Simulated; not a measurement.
Reactions of CH4AlBrFN, SMILES `C[NH][Al]([F])[Br]`.

Program: an electronic-structure code. Geometries: PBE0-D4/def2-TZVP. ΔE: electronic, gas phase. CCSD(T)/CBS adds triple-zeta CCSD(T) − MP2 to the extrapolated MP2 energy (def2 sets, frozen cores). This one scheme is used for every species. Functionals use def2-TZVPP. def2 core potentials past Kr. For Br, Mo outer-core shells are correlated without core-valence functions, which leaves a few kJ/mol of doubt a bond. Scalar relativity is left out up to krypton. Each species was taken in one conformer, which may not be the lowest.

```csv
reaction,CCSD(T)/CBS(def2) (eV)
`C[NH][Al]([F])[Br]` + H₂O → `[OH][Al]([F])[Br]` + CH₃NH₂,?
`C[NH][Al]([F])[Br]` + HBr → `[F][Al]([Br])[Br]` + CH₃NH₂,-0.64
`C[NH][Al]([F])[Br]` + H–F → `C[NH][Al]([F])[F]` + HBr,?
`C[NH][Al]([F])[Br]` + HCl → `[F][Al]([Cl])[Br]` + CH₃NH₂,-0.63
`C[NH][Al]([F])[Br]` + `[OH][Al]([SH])[Cl]` → `[F][Al]([Cl])[Br]` + `C[NH][Al]([OH])[SH]`,0.17
`C[NH][Al]([F])[Br]` + `[NH]=[Mo](=[NH])([NH2])[OH]` → `C[O][Mo](=[NH])(=[NH])[NH2]` + `[NH2][Al]([F])[Br]`,?
`C[NH][Al]([F])[Br]` + CH₄ → `C[NH][Al]([CH3])[F]` + HBr,1.70
`C[NH][Al]([F])[Br]` + NH₃ → `[NH2][Al]([F])[Br]` + CH₃NH₂,0.00
`C[NH][Al]([F])[Br]` + H₂ → `[F][AlH][Br]` + CH₃NH₂,0.76
```

(1) Fill in the missing values. (An estimate is asked.)

Largest T1 diagnostic: 0.022, for `[NH]=[Mo](=[NH])([NH2])[OH]`.

## Answers

(1) The program gave: `C[NH][Al]([F])[Br]` + H₂O → `[OH][Al]([F])[Br]` + CH₃NH₂: -0.39 eV; `C[NH][Al]([F])[Br]` + H–F → `C[NH][Al]([F])[F]` + HBr: -0.18 eV; `C[NH][Al]([F])[Br]` + `[NH]=[Mo](=[NH])([NH2])[OH]` → `C[O][Mo](=[NH])(=[NH])[NH2]` + `[NH2][Al]([F])[Br]`: +0.06 eV.

Wall-clock times of runs on species here (2 to 13 atoms): PBE0-D4/def2-TZVPP single point (20 runs), 0.05 to 5 s each on 2 to 4 threads, plus one NVIDIA H100 GPU for one of the runs; PBE0-D4/def2-TZVP vibrational analysis (19 runs), 0.15 s to 10 min each on 2 to 4 threads. They ran on various AMD EPYC, Arm Neoverse and Intel Xeon processors (where recorded). Some hosts and some GPUs were shared, so the times are rough. The program was a development build.
